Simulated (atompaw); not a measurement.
# PBE PAW (atompaw) dataset for barium, scalar-relativistic all-electron reference.

atompaw 4.2.0.5 was run on this input:

```
Ba 56
GGA-PBE scalarrelativistic loggrid 2001 logderivrange -2 5 176
6 6 5 0 0 0
6 1 0
5 2 0
0 0 0
c
c
c
c
c
v
c
c
c
c
v
c
c
v
2
3.00 2.30 2.25 1.60
y
3.85
n
y
0.95
n
y
0.15
n
custom rrkj gramschmidtortho besselshape
3 0 troulliermartins
3.00
3.00
3.00
3.00
3.00
3.00
PWSCFOUT
UPFDX 0.0125d0 UPFXMIN -7.d0 UPFZMESH 56.d0
END
```

Command:

```bash
atompaw < Ba.input > Ba.log
```

The program printed (summary file):

```
[... start of the log left out ...]
   Valence                  :     -395.36883590799999

 PAW parameters:
       lmax =            2
         rc =    3.0123612551233894
        irc =         1512
   rc_shape =    2.3035917732582263
    rc_vloc =    2.2577083718106872
    rc_core =    1.6037097383486112
   Vloc: Norm-conserving Troullier-Martins with l= 3;e=   0.0000E+00
   Projector type: RRKJ pseudization + Gram-Schmidt ortho.
   Bessel compensation charge shape zeroed at   2.3036E+00

 Number of basis functions     6
 No.   n  nodes  l      Energy         Cp coeff         Occ
  1    6    5    0   -0.2374006E+00  0.1000000E+01  0.2000000E+01
  2  999    6    0    0.3850000E+01  0.1180146E+00  0.0000000E+00
  3    6    4    1   -0.9136857E-01  0.1000000E+01  0.0000000E+00
  4  999    5    1    0.9500000E+00  0.3429977E+00  0.0000000E+00
  5    5    2    2   -0.1483609E+00  0.1000000E+01  0.0000000E+00
  6  999    3    2    0.1500000E+00  0.4223401E-02  0.0000000E+00

 Eigenvalues of overlap operator (in the basis of projectors):
    1       -2.61346486E+00
    2       -9.01643767E-04
    3        6.91549418E-02
    4        4.01324470E-01
    5        2.75469775E+01
    6        7.63239636E+01

The overlap operator has at least one negative eigenvalue!
It might be not positive definite...
Program is stopping.
This probably means that your projectors are too similar
or that your PAW basis is incomplete.
Advice: try to change your input parameters (f.i. : reference energies).
```

The run stopped because the overlap operator built from these waves and projectors is not positive definite.

The run took about 11 s on one core of a shared server CPU.
